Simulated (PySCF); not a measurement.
Ranking problems on computed properties.

Species are written as SMILES; each is one conformer at its optimised geometry, gas phase, non-relativistic unless stated; the electronic structure was computed with PySCF and density fitting.

Dipoles, sizes and rotational constants follow the conformer. The torsions of the flexible species, by atom-mapped SMILES:
- `[CH3:1][O:2][C@@H:3]([F:4])[C@@H:5]1[CH:6]=[CH:7][CH2:8]1`: C1–O2–C3–F4 67°, O2–C3–C5–C6 170°
- `[CH2:1]=[C:2]([C:3]([Cl:4])([Cl:5])[Cl:6])[S:7]([CH3:8])(=[O:9])=[O:10]`: C1–C2–C3–Cl4 131°, C1–C2–S7–C8 -84°
- `[OH:1][CH2:2][P:3]1(=[S:4])[CH:5]=[CH:6][CH2:7][CH:8]=[CH:9]1`: O1–C2–P3–S4 -49°, H–O1–C2–P3 47°
- `[CH3:1][CH2:2][c:3]1[p:4][cH:5][s:6][c:7]1[O:8][CH3:9]`: C1–C2–C3–P4 -89°, S6–C7–O8–C9 -1°
- `[CH3:1][C@@:2]1([S:3](=[O:4])(=[O:5])[O-:6])[CH2:7][C@H:8]1[C:9]([F:10])([F:11])[F:12]`: C1–C2–S3–O4 60°, C7–C8–C9–F10 -97°
- `[O:1]=[S:2](=[O:3])([O-:4])[CH2:5][C:6]([F:7])([F:8])[CH2:9]/[CH:10]=[CH:11]/[F:12]`: O1–S2–C5–C6 -45°, S2–C5–C6–F7 99°, C5–C6–C9–C10 -178°, C6–C9–C10–C11 125°
- `[O:1]=[C:2]([F:3])[c:4]1[cH:5][cH:6][c:7]([C:8](=[O:9])[F:10])[cH:11][cH:12]1`: O1–C2–C4–C5 180°, C6–C7–C8–O9 0°

The conformers of `C=C(C)[C@H]1C=NCC1`, `C=CN1C=C(C)CC1`, `[C-]#[N+]C1CCCCC1`, `O=C1CCCC[C@H]1F` and `C=C[C@@H]1CC=NCC1` aren't listed.

(1) Rank by HOMO energy, highest first (PBE0/pcSseg-1 at GFN2-xTB geometries).
A. `C=CN1C=C(C)CC1`
B. `[C-]#[N+]C1CCCCC1`
C. `CCc1pcsc1OC`
D. `C=C(C(Cl)(Cl)Cl)S(C)(=O)=O`
E. `CO[C@@H](F)[C@@H]1C=CC1`
F. `C=C([C@@H]1CCN=C1)C`
G. `OCP1(=S)C=CCC=C1`

(2) Give the two extremes of that set in hartree.

(3) Rank by smallest rotational constant, highest first (GFN2-xTB).
A. `OCP1(=S)C=CCC=C1`
B. `O=S(=O)([O-])CC(F)(F)C/C=C/F`
C. `C[C@@]1(S(=O)(=O)[O-])C[C@H]1C(F)(F)F`
D. `CCC1=C(OC)SC=P1`
E. `C=C(C(Cl)(Cl)Cl)S(C)(=O)=O`

(4) By how much do the two ends of that ranking differ?

(5) Rank by dipole moment, highest first (PBE0/pcSseg-1 at GFN2-xTB geometries).
A. `C=C(C(Cl)(Cl)Cl)S(C)(=O)=O`
B. `O=C(F)C1=CC=C(C(=O)F)C=C1`
C. `CO[C@@H](F)[C@@H]1C=CC1`
D. `CCc1pcsc1OC`
E. `OCP1(=S)C=CCC=C1`
F. `FC1=CN=NC=C1`

(6) By how much do the two ends of that ranking differ?

(7) Rank by HOMO–LUMO gap, highest first (PBE0/pcSseg-1 at GFN2-xTB geometries).
A. `C=CN1C=C(C)CC1`
B. `CCc1pcsc1OC`
C. `C=C(C)[C@H]1C=NCC1`
D. `C=C(C(Cl)(Cl)Cl)S(C)(=O)=O`
E. `C1([N+]#[C-])CCCCC1`
F. `O=C1CCCC[C@H]1F`
G. `FC1=CN=NC=C1`
H. `C1N=CC[C@H](C1)C=C`

(8) By how much do the two ends of that ranking differ?

Results:

(1) A (-4.95 eV), C (-6.30 eV), G (-6.53 eV), F (-7.13 eV), E (-7.45 eV), B (-8.39 eV), D (-8.61 eV).

(2) `C=C(C(Cl)(Cl)Cl)S(C)(=O)=O`: -0.316 Eh; `C=CN1C=C(C)CC1`: -0.182 Eh.

(3) A (0.809 GHz), D (0.698 GHz), E (0.576 GHz), C (0.496 GHz), B (0.389 GHz).

(4) By 0.420 GHz, between `OCP1(=S)C=CCC=C1` and `O=S(=O)([O-])CC(F)(F)C/C=C/F`.

(5) E (5.51 D), A (4.40 D), F (3.06 D), D (2.63 D), C (1.66 D), B (0.00 D).

(6) By 5.51 D, between `OCP1(=S)C=CCC=C1` and `O=C(F)c1ccc(C(=O)F)cc1`.

(7) E (9.28 eV), C (7.34 eV), H (6.92 eV), D (6.69 eV), F (6.48 eV), A (5.62 eV), G (5.39 eV), B (5.20 eV).

(8) By 4.08 eV, between `[C-]#[N+]C1CCCCC1` and `CCc1pcsc1OC`.

Time and hardware: 13 timed runs behind this (PBE0/pcSseg-1 NMR shielding; inputs of 10 to 19 atoms) took 13 s to 2.5 min of wall time each (median 48 s), on one thread of various Arm Neoverse and Intel Xeon processors (where recorded). Some hosts were shared, so the times are rough.
